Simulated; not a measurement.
The numbers below are computed, except where a source is named.
All-electron atom: P III in [He] 2s2 2p5 3s2 3p2 (not the ground configuration). Code: a radial shooting solver on a logarithmic mesh with Libxc functionals. Model: non-relativistic Kohn-Sham, PBE, spin-polarised, spherical densities, point nucleus; open shells are filled with parallel spins first.

Normalised radial functions P(r) = r R(r), r in bohr:

| r | 2p up | 2p down | 3p down |
|---|---|---|---|
| 0.00539 | 0.0031 | 0.0031 | 0.0010 |
| 0.006853 | 0.0050 | 0.0049 | 0.0016 |
| 0.008642 | 0.0078 | 0.0078 | 0.0025 |
| 0.01099 | 0.0124 | 0.0123 | 0.0040 |
| 0.01397 | 0.0196 | 0.0195 | 0.0064 |
| 0.01775 | 0.0308 | 0.0306 | 0.0100 |
| 0.02257 | 0.0480 | 0.0477 | 0.0156 |
| 0.02869 | 0.0742 | 0.0737 | 0.0241 |
| 0.03648 | 0.1133 | 0.1126 | 0.0369 |
| 0.04637 | 0.1705 | 0.1695 | 0.0554 |
| 0.05848 | 0.2489 | 0.2473 | 0.0807 |
| 0.07434 | 0.3599 | 0.3576 | 0.1164 |
| 0.0945 | 0.5062 | 0.5030 | 0.1630 |
| 0.1201 | 0.6881 | 0.6836 | 0.2199 |
| 0.1527 | 0.8973 | 0.8913 | 0.2830 |
| 0.1942 | 1.1126 | 1.1050 | 0.3426 |
| 0.2468 | 1.2983 | 1.2897 | 0.3826 |
| 0.3138 | 1.4066 | 1.3991 | 0.3805 |
| 0.3957 | 1.3957 | 1.3913 | 0.3157 |
| 0.503 | 1.2458 | 1.2462 | 0.1682 |
| 0.6395 | 0.9778 | 0.9830 | -0.0574 |
| 0.8129 | 0.6573 | 0.6652 | -0.3290 |
| 1.033 | 0.3669 | 0.3739 | -0.5867 |
| 1.314 | 0.1642 | 0.1678 | -0.7591 |
| 1.67 | 0.0555 | 0.0569 | -0.7872 |
| 2.123 | 0.0131 | 0.0135 | -0.6650 |
| 2.677 | 0.0021 | 0.0022 | -0.4627 |
| 3.404 | 0.0002 | 0.0002 | -0.2513 |
| 4.327 | 0.0000 | 0.0000 | -0.1015 |
| 5.501 | 0.0000 | 0.0000 | -0.0284 |

2p up: eigenvalue -172.42 eV, 0 radial nodes, <r> = 0.465 bohr, 90 % of the charge inside 0.772 bohr. 2p down: eigenvalue -168.08 eV, 0 radial nodes, <r> = 0.468 bohr, 90 % of the charge inside 0.778 bohr. 3p down (empty): eigenvalue -25.801 eV, 1 radial node at r = 0.605 bohr, <r> = 1.83 bohr, 90 % of the charge inside 2.80 bohr.

Run time: the calculation behind this took 0.09 s of wall time on one thread (processor not recorded).
